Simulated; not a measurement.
Reactions of CHBClFO (`FC1OB1Cl`).

Calculated with an electronic-structure code (gas phase, PBE0-D4/def2-TZVP geometries, no zero-point term in ΔE). CCSD(T)/CBS adds triple-zeta CCSD(T) − MP2 to the extrapolated MP2 energy (def2 sets, frozen cores). This one scheme is used for every species, atoms too. Functionals use def2-TZVPP. B3LYP here is the variant with VWN-RPA as its local correlation; programs differ in this. No spin–orbit coupling; open shells (•) take unrestricted orbitals. Spin–orbit coupling would lower the free atoms: a little for B, C, Cl, F, O. Each species was taken in one conformer, which may not be the lowest.

```
                                 reaction  B3LYP-D4 (eV)  CCSD(T)/CBS(def2) (eV)
`FC1OB1Cl` → B• + C• + Cl• + F• + H• + O•          25.40                   25.39
       `FC1OB1Cl` + BH₃ → `BB1OC1F` + HCl           0.68                    0.70
         `FC1OB1Cl` + H₂ → `FC1BO1` + HCl           0.58                    0.54
       `FC1OB1Cl` + NH₃ → `NB1OC1F` + HCl          -0.35                   -0.30
        `FC1OB1Cl` + H₂ → `ClB1CO1` + H–F          -0.81                   -0.95
```

Largest T1 diagnostic: 0.016, for `BB1OC1F`.

Wall times of runs on species here (2 to 8 atoms): PBE0-D4/def2-TZVPP single point (10 runs), 0.05 to 2.8 s each; PBE0-D4/def2-TZVP vibrational analysis (10 runs), 0.15 s to 1.8 min each. They ran on 2 to 4 threads of various AMD EPYC and Arm Neoverse processors (where recorded). Some hosts were shared, so the times are rough. The program was a development build.
